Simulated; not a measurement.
Values are calculated unless marked as measured or tabulated.
All-electron atom: U3+ in [Rn] 5f3.

Level of theory: scalar-relativistic Kohn-Sham, LDA (Slater exchange, Perdew-Wang correlation), spin-polarised, spherical densities, finite nucleus; open shells are filled with parallel spins first (spin-orbit coupling, left out, can overturn this in heavy ions); Fermi nuclear charge, rms radius 5.8571 fm (a radial shooting solver on a logarithmic mesh with Libxc functionals).

Energy parts (eV):
| part | energy |
|---|---|
| total | -760454.00 |
| kinetic | 892769.23 |
| electron-nucleus | -1922000.13 |
| Hartree | 281219.97 |
| exchange-correlation | -12443.07 |

Orbitals (lengths in bohr, moments of r in powers of bohr):
orbital  occ.  eigenvalue (eV)       <r^4>   <1/r>
1s down     1        -115856.9   1.965e-07   122.4
1s up       1        -115856.9   1.965e-07   122.4
2s up       1        -21685.34  0.00002690   28.87
2s down     1        -21685.33  0.00002690   28.87
2p up       3        -18042.28  0.00002443   24.15
2p down     3        -18042.27  0.00002443   24.15
3s up       1        -5492.373   0.0009493   10.65
3s down     1        -5492.114   0.0009493   10.65
3p up       3        -4480.457    0.001130   9.315
3p down     3        -4480.190    0.001130   9.316
3d up       5        -3597.487   0.0008717   8.646
3d down     5        -3597.273   0.0008717   8.646
4s up       1        -1415.576     0.01922   4.649
4s down     1        -1415.380     0.01922   4.648
4p up       3        -1084.721     0.02667   4.091
4p down     3        -1084.541     0.02666   4.091
4d up       5        -750.4578     0.03354   3.696
4d down     5        -750.2613     0.03352   3.696
4f up       7        -395.9139     0.03879   3.353
4f down     7        -395.6359     0.03871   3.353
5s up       1        -332.9306      0.3475   2.098
5s down     1        -332.0093      0.3458   2.101
5p up       3        -230.3950      0.5748   1.809
5p down     3        -229.2054      0.5713   1.813
5d up       5        -122.3731       1.193   1.497
5d down     5        -120.8960       1.187   1.500
6s up       1         -71.3772       8.078  0.9012
6s down     1         -69.7976       8.239  0.8971
6p up       3         -46.2906       18.13  0.7265
6p down     3         -45.0277       18.81  0.7196
5f up       3         -26.6265       11.18  0.9420
5f down     0         -25.0892       12.28  0.9332
6d up       0         -22.7580       77.16  0.5012
7s up       0         -22.1020       184.5  0.3950
6d down     0         -22.0503       82.79  0.4916
7s down     0         -21.6771       193.1  0.3904
7p up       0         -15.9395       425.1  0.3218
7p down     0         -15.6559       447.9  0.3177
6f up       0          -8.8427        1226  0.2557
6f down     0          -8.6876        1333  0.2511

The highest occupied level is 5f up at -26.626 eV. Spin moment in Bohr magnetons: 3.

Cost: the run behind this took 0.46 s of wall time on one thread (processor not recorded).
